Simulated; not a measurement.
Results of a calculation; reference values are marked as such.
Md68+, 33 electrons, occupied as [Ar] 3d10 4s2 4p3. Level of theory: Dirac Kohn-Sham, relativistic LDA (MacDonald-Vosko exchange, VWN5 correlation), spin-unpolarised, spherical densities, finite nucleus; open shells fill j = l - 1/2 first; Fermi nuclear charge, rms radius 5.89 fm (estimated from 0.836 A^(1/3) + 0.57 fm) (a radial shooting solver on a logarithmic mesh with Libxc functionals).

Spin-orbit splittings of the eigenvalues, e(l+1/2) - e(l-1/2), with zeta = 2 splitting/(2l+1) and mean radii in bohr:

shell,occ.,splitting (eV),zeta (eV),<r> j=l-1/2,<r> j=l+1/2
2p,6,6071,4048,0.03894,0.05034
3p,6,1493,995.1,0.1173,0.1364
3d,10,292.0,116.8,0.1166,0.1221
4p,3,525.4,350.3,0.2441,0.2711
4d,0,105.1,42.02,0.2565,0.2636

The calculation behind this took 0.08 s on one thread (processor not recorded).
